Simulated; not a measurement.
Species: Bk XXVII. Configuration: [Xe] 4f14 5d3. Method: scalar-relativistic Kohn-Sham, revPBE, spin-polarised, spherical densities, point nucleus; open shells are filled with parallel spins first (spin-orbit coupling, left out, can overturn this in heavy ions); computed with a radial shooting solver on a logarithmic mesh with Libxc functionals.

Normalised radial functions P(r) = r R(r), r in bohr:

| r | 4f down |
|---|---|
| 0.001308 | 0.0000 |
| 0.001703 | 0.0000 |
| 0.002218 | 0.0000 |
| 0.002888 | 0.0000 |
| 0.003761 | 0.0000 |
| 0.004897 | 0.0000 |
| 0.006377 | 0.0001 |
| 0.008303 | 0.0003 |
| 0.01081 | 0.0007 |
| 0.01408 | 0.0018 |
| 0.01848 | 0.0047 |
| 0.02406 | 0.0114 |
| 0.03133 | 0.0273 |
| 0.0408 | 0.0623 |
| 0.05312 | 0.1353 |
| 0.06917 | 0.2748 |
| 0.09007 | 0.5148 |
| 0.1173 | 0.8729 |
| 0.1527 | 1.3117 |
| 0.1989 | 1.7076 |
| 0.259 | 1.8781 |
| 0.3372 | 1.6953 |
| 0.4426 | 1.1965 |
| 0.5763 | 0.6413 |
| 0.7504 | 0.2406 |
| 0.9771 | 0.0568 |
| 1.272 | 0.0073 |
| 1.657 | 0.0004 |
| 2.157 | 0.0000 |

4f down: eigenvalue -1146.3 eV, 0 radial nodes, <r> = 0.315 bohr, 90 % of the charge inside 0.483 bohr.

Time and hardware: the calculation behind this took 0.29 s of wall time on one thread (processor not recorded).
